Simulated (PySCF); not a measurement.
Substituent effects on chemical shifts

Parent skeleton `[BH:1]1[CH2:2][CH2:3][CH2:4][CH2:5]1`; one hydrogen on atom 2 is replaced by X. Hydrogens on one atom are averaged.

- PBE0/pcSseg-1 with gauge-including orbitals
- PBE0-D3(BJ)/def2-SVP structure
- code: PySCF 2.14
- relativity neglected, no solvent, one computed conformer

References, each an isolated molecule treated in the same way: BF3·OEt2 for ¹¹B; ¹³C, ¹H against TMS.

Parent (X = H): B1 92.4, C2 34.9, C3 29.2, C4 29.2, C5 34.9, H(B1) 7.93, H(C2) 1.30, H(C3) 1.65, H(C4) 1.65 ppm. Effects are Δδ = δ(X) − δ(H), positive for deshielding.

(1) Give Δδ (ppm) for X = vinyl, Ph, CH2OCH3.

(2) Which position responds most, and to which substituents?

Results:

(1) 
```
      X               SMILES    B1     C2     C3    C4    C5  H(B1)  H(C2)  H(C3)  H(C4)
  vinyl      C=C[C@@H]1BCCC1  -1.7  +25.2   +7.1  -0.6  +0.4  -0.42  +0.09  +0.03  +0.07
     Ph  B1CCC[C@H]1c1ccccc1  -2.2  +24.2  +11.6  -0.5  +0.9  -0.37  +0.45  +0.31  +0.13
CH2OCH3       COC[C@H]1BCCC1  +1.3  +13.1   +2.4  +0.1  +0.0  -0.07  -0.36  +0.10  +0.03
```

(2) C2: from +13.1 ppm with CH2OCH3 to +25.2 ppm with vinyl.

Run times: 4 timed runs behind this (PBE0/pcSseg-1 NMR shielding; inputs of 14 to 24 atoms) needed 9.2 to 73 s of wall time each, on one thread of Arm Neoverse N1 or Arm Neoverse V2 (where recorded). Some hosts were shared, so the times are rough.
